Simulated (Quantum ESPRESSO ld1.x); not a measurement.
The run below uses ld1.x (Quantum ESPRESSO 7.5).

```
 &input
    zed=88.0,
    iswitch=1,
    rel=1,
    lsd=1,
    dft='PW',
    config='[Rn] 7s1 7d1',
    dx=0.01,
    rmax=200,
    verbosity='high',
    prefix='ld1',
    max_out_wfc=37,
    file_charge='ld1.rho',
 /
```

Command: `OMP_NUM_THREADS=1 ld1.x < ld1.in > ld1.out`

Standard output:

```
     Program LD1 v.7.5 starts

     --------------------------- All-electron run ----------------------------

     scalar relativistic calculation

     atomic number is 88.00
     dft =PW   lsd =1 sic =0 latt =0  beta=0.20 tr2=1.0E-14
     Exchange-correlation= PW
                           (   1   4   0   0   0   0   0)
     mesh =1779 r(mesh) = 200.87106 a.u. xmin = -8.00 dx = 0.01000
     1 Ry =  13.60569312 eV, c = 137.03599908

     n l     nl                  e(Ry)          e(Ha)          e(eV)
     1 0     1S 1( 1.00)   -7656.239072252   -3828.119536126-104168.4392933
     2 0     2S 1( 1.00)   -1407.323207542    -703.661603771 -19147.6076867
     2 1     2P 1( 3.00)   -1185.728269634    -592.864134817 -16132.6549639
     3 0     3S 1( 1.00)    -349.242320396    -174.621160198  -4751.6838369
     3 1     3P 1( 3.00)    -287.028604558    -143.514302279  -3905.2231111
     4 0     4S 1( 1.00)     -85.796401233     -42.898200616  -1167.3195062
     4 1     4P 1( 3.00)     -65.446062605     -32.723031302   -890.4390439
     3 2     3D 1( 5.00)    -229.393927558    -114.696963779  -3121.0633826
     5 0     5S 1( 1.00)     -18.063712535      -9.031856267   -245.7693294
     5 1     5P 1( 3.00)     -11.966868417      -5.983434208   -162.8175393
     4 2     4D 1( 5.00)     -43.751706044     -21.875853022   -595.2722860
     6 0     6S 1( 1.00)      -2.821080023      -1.410540011    -38.3827491
     5 2     5D 1( 5.00)      -5.326073133      -2.663036567    -72.4649166
     4 3     4F 1( 7.00)     -20.286502548     -10.143251274   -276.0119282
     6 1     6P 1( 3.00)      -1.460496147      -0.730248074    -19.8710624
     7 0     7S 1( 1.00)      -0.423670175      -0.211835088     -5.7643264
     7 2     7D 1( 1.00)      -0.056218307      -0.028109154     -0.7648890
     1 0     1S 2( 1.00)   -7656.238560502   -3828.119280251-104168.4323306
     2 0     2S 2( 1.00)   -1407.322874908    -703.661437454 -19147.6031610
     2 1     2P 2( 3.00)   -1185.727978740    -592.863989370 -16132.6510061
     3 0     3S 2( 1.00)    -349.242010980    -174.621005490  -4751.6796270
     3 1     3P 2( 3.00)    -287.028298961    -143.514149481  -3905.2189533
     4 0     4S 2( 1.00)     -85.795933420     -42.897966710  -1167.3131413
     4 1     4P 2( 3.00)     -65.445553250     -32.722776625   -890.4321138
     3 2     3D 2( 5.00)    -229.393621190    -114.696810595  -3121.0592143
     5 0     5S 2( 1.00)     -18.062554745      -9.031277372   -245.7535769
     5 1     5P 2( 3.00)     -11.965436976      -5.982718488   -162.7980636
     4 2     4D 2( 5.00)     -43.751145296     -21.875572648   -595.2646567
     6 0     6S 2( 1.00)      -2.816424669      -1.408212334    -38.3194097
     5 2     5D 2( 5.00)      -5.323991102      -2.661995551    -72.4365891
     4 3     4F 2( 7.00)     -20.285923107     -10.142961554   -276.0040445
     6 1     6P 2( 3.00)      -1.450275303      -0.725137652    -19.7320007
     7 0     7S 2( 0.00)      -0.378596041      -0.189298021     -5.1510616
     7 2     7D 2( 0.00)      -0.039200106      -0.019600053     -0.5333446

     final scf error:  3.2E-15 reached in  33 iterations

     Etot =  -49922.763334 Ry,  -24961.381667 Ha, -679233.797778 eV
     Total magnetization:    2.00 Bohr mag.

     Ekin =   57747.072140 Ry,   28873.536070 Ha,  785688.942290 eV
     Encl = -125605.489665 Ry,  -62802.744832 Ha,-1708949.746943 eV
     Eh   =   18782.623303 Ry,    9391.311652 Ha,  255550.608709 eV
     Exc  =    -846.969113 Ry,    -423.484556 Ha,  -11523.601834 eV

     normalization and overlap integrals

     s(1S/1S) =  1.000000  <r> =   0.0146  <r2> =    0.0003  r(max) =   0.0088
     s(1S/2S) = -0.048484
     s(1S/3S) = -0.021237
     s(1S/4S) = -0.010712
     s(1S/5S) = -0.005234
     s(1S/6S) = -0.002239
     s(1S/7S) = -0.000804
     s(2S/2S) =  1.000000  <r> =   0.0612  <r2> =    0.0045  r(max) =   0.0514
     s(2S/3S) = -0.013881
     s(2S/4S) = -0.006660
     s(2S/5S) = -0.003217
     s(2S/6S) = -0.001373
     s(2S/7S) = -0.000493
     s(2P/2P) =  1.000000  <r> =   0.0564  <r2> =    0.0039  r(max) =   0.0438
     s(2P/3P) = -0.010592
     s(2P/4P) = -0.004835
     s(2P/5P) = -0.002217
     s(2P/6P) = -0.000834
     s(3S/3S) =  1.000000  <r> =   0.1579  <r2> =    0.0285  r(max) =   0.1455
     s(3S/4S) = -0.004922
     s(3S/5S) = -0.002287
     s(3S/6S) = -0.000969
     s(3S/7S) = -0.000347
     s(3P/3P) =  1.000000  <r> =   0.1612  <r2> =    0.0301  r(max) =   0.1470
     s(3P/4P) = -0.004071
     s(3P/5P) = -0.001797
     s(3P/6P) = -0.000672
     s(4S/4S) =  1.000000  <r> =   0.3440  <r2> =    0.1335  r(max) =   0.3271
     s(4S/5S) = -0.001654
     s(4S/6S) = -0.000684
     s(4S/7S) = -0.000244
     s(4P/4P) =  1.000000  <r> =   0.3690  <r2> =    0.1546  r(max) =   0.3474
     s(4P/5P) = -0.001326
     s(4P/6P) = -0.000485
     s(3D/3D) =  1.000000  <r> =   0.1463  <r2> =    0.0250  r(max) =   0.1204
     s(3D/4D) = -0.002992
     s(3D/5D) = -0.001138
     s(3D/7D) = -0.000078
     s(5S/5S) =  1.000000  <r> =   0.7309  <r2> =    0.5974  r(max) =   0.6857
     s(5S/6S) = -0.000438
     s(5S/7S) = -0.000155
     s(5P/5P) =  1.000000  <r> =   0.8254  <r2> =    0.7653  r(max) =   0.7654
     s(5P/6P) = -0.000302
     s(4D/4D) =  1.000000  <r> =   0.3845  <r2> =    0.1702  r(max) =   0.3509
     s(4D/5D) = -0.000933
     s(4D/7D) = -0.000062
     s(6S/6S) =  1.000000  <r> =   1.6701  <r2> =    3.1209  r(max) =   1.5108
     s(6S/7S) = -0.000082
     s(5D/5D) =  1.000000  <r> =   0.9962  <r2> =    1.1308  r(max) =   0.8804
     s(5D/7D) = -0.000036
     s(4F/4F) =  1.000000  <r> =   0.3877  <r2> =    0.1773  r(max) =   0.3081
     s(6P/6P) =  1.000000  <r> =   2.0895  <r2> =    4.9267  r(max) =   1.8270
     s(7S/7S) =  1.000000  <r> =   4.3197  <r2> =   20.9381  r(max) =   3.8292
     s(7D/7D) =  1.000000  <r> =  12.0749  <r2> =  162.2755  r(max) =  11.1637
     s(1S/1S) =  1.000000  <r> =   0.0146  <r2> =    0.0003  r(max) =   0.0088
     s(1S/2S) = -0.048484
     s(1S/3S) = -0.021237
     s(1S/4S) = -0.010712
     s(1S/5S) = -0.005234
     s(1S/6S) = -0.002241
     s(1S/7S) = -0.000807
     s(2S/2S) =  1.000000  <r> =   0.0612  <r2> =    0.0045  r(max) =   0.0514
     s(2S/3S) = -0.013881
     s(2S/4S) = -0.006660
     s(2S/5S) = -0.003217
     s(2S/6S) = -0.001374
     s(2S/7S) = -0.000495
     s(2P/2P) =  1.000000  <r> =   0.0564  <r2> =    0.0039  r(max) =   0.0438
     s(2P/3P) = -0.010592
     s(2P/4P) = -0.004835
     s(2P/5P) = -0.002217
     s(2P/6P) = -0.000839
     s(3S/3S) =  1.000000  <r> =   0.1579  <r2> =    0.0285  r(max) =   0.1455
     s(3S/4S) = -0.004922
     s(3S/5S) = -0.002287
     s(3S/6S) = -0.000969
     s(3S/7S) = -0.000349
     s(3P/3P) =  1.000000  <r> =   0.1612  <r2> =    0.0301  r(max) =   0.1470
     s(3P/4P) = -0.004071
     s(3P/5P) = -0.001797
     s(3P/6P) = -0.000676
     s(4S/4S) =  1.000000  <r> =   0.3440  <r2> =    0.1335  r(max) =   0.3271
     s(4S/5S) = -0.001654
     s(4S/6S) = -0.000685
     s(4S/7S) = -0.000245
     s(4P/4P) =  1.000000  <r> =   0.3690  <r2> =    0.1546  r(max) =   0.3474
     s(4P/5P) = -0.001326
     s(4P/6P) = -0.000488
     s(3D/3D) =  1.000000  <r> =   0.1463  <r2> =    0.0250  r(max) =   0.1204
     s(3D/4D) = -0.002992
     s(3D/5D) = -0.001138
     s(3D/7D) = -0.000068
     s(5S/5S) =  1.000000  <r> =   0.7309  <r2> =    0.5974  r(max) =   0.6857
     s(5S/6S) = -0.000439
     s(5S/7S) = -0.000155
     s(5P/5P) =  1.000000  <r> =   0.8254  <r2> =    0.7652  r(max) =   0.7654
     s(5P/6P) = -0.000304
     s(4D/4D) =  1.000000  <r> =   0.3845  <r2> =    0.1702  r(max) =   0.3509
     s(4D/5D) = -0.000933
     s(4D/7D) = -0.000055
     s(6S/6S) =  1.000000  <r> =   1.6680  <r2> =    3.1116  r(max) =   1.5108
     s(6S/7S) = -0.000082
     s(5D/5D) =  1.000000  <r> =   0.9961  <r2> =    1.1306  r(max) =   0.8804
     s(5D/7D) = -0.000032
     s(4F/4F) =  1.000000  <r> =   0.3877  <r2> =    0.1772  r(max) =   0.3081
     s(6P/6P) =  1.000000  <r> =   2.0775  <r2> =    4.8637  r(max) =   1.8270
     s(7S/7S) =  1.000000  <r> =   4.3402  <r2> =   21.2226  r(max) =   3.7911
     s(7D/7D) =  1.000000  <r> =  13.1581  <r2> =  193.2134  r(max) =  11.9731

     ------------------------ End of All-electron run ------------------------
```

Run on one thread of a shared host, so times are rough (Intel(R) Xeon(R) Processor @ 2.60GHz): 0.81 s of CPU time, 2.2 s wall, 33 iterations on 1779 mesh points.
